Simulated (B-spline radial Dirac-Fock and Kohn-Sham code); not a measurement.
**Elastic scattering of 184 eV electrons by the free americium atom**

Level of theory: relativistic (Dirac) partial waves in the static field of the Dirac-Fock atom with Furness-McCarthy exchange, without polarisation or absorption potentials; a radial atomic solver. Below a few hundred eV the neglected polarisation potential matters, most of all at small angles.

Input of the calculation (task.json; shells as n, l, electrons):

```json
{"items": [{
  "Z": 95,
  "q": 0,
  "cfg": [[1, 0, 2], [2, 0, 2], [2, 1, 6], [3, 0, 2], [3, 1, 6], [3, 2, 10], [4, 0, 2], [4, 1, 6], [4, 2, 10], [4, 3, 14], [5, 0, 2], [5, 1, 6], [5, 2, 10], [5, 3, 7], [6, 0, 2], [6, 1, 6], [7, 0, 2]],
  "A": 243,
  "rrms": 5.9048,
  "do": "elastic",
  "energies": [[184.0, 0]],
  "theta": [5, 10, 15, 20, 25, 30, 35, 40, 45, 50, 55, 60, 65, 70, 75, 80, 85, 90, 95, 100, 105, 110, 115, 120, 125, 130, 135, 140, 145, 150, 155, 160, 165, 170, 175]
}]}
```

Command: `python xray2_run.py task.json out`

```
θ (°)  dσ/dΩ (a₀²/sr)  Sherman function
    5            93.2            -0.003
   10            28.7            -0.014
   15            7.07            -0.051
   20            4.31            -0.041
   25            4.51             0.012
   30            4.07             0.060
   35            2.94             0.118
   40            1.70             0.203
   45           0.861             0.295
   50           0.540             0.203
   55           0.589            -0.075
   60           0.768            -0.222
   65           0.907            -0.269
   70           0.967            -0.267
   75           0.990            -0.223
   80            1.02            -0.145
   85            1.06            -0.059
   90            1.03             0.015
   95           0.895             0.079
  100           0.643             0.150
  105           0.350             0.261
  110           0.132             0.472
  115          0.0879             0.220
  120           0.234            -0.113
  125           0.491            -0.132
  130           0.715            -0.124
  135           0.778            -0.123
  140           0.638            -0.134
  145           0.375            -0.170
  150           0.159            -0.227
  155           0.172            -0.053
  160           0.515             0.022
  165            1.14             0.020
  170            1.87             0.012
  175            2.46             0.006
```

The total elastic cross section is 20.7 a₀², the first transport cross section 8.43 a₀² and the second, weighted with (3/2) sin²θ, 10.3 a₀². The mean deflection is ⟨1 − cos θ⟩ = 0.407, and 16 % of the collisions scatter beyond 90°.

On this grid of angles the cross section has minima near 20°, 50°, 115°, 150°, from interference among the few low partial waves with large phase shifts.
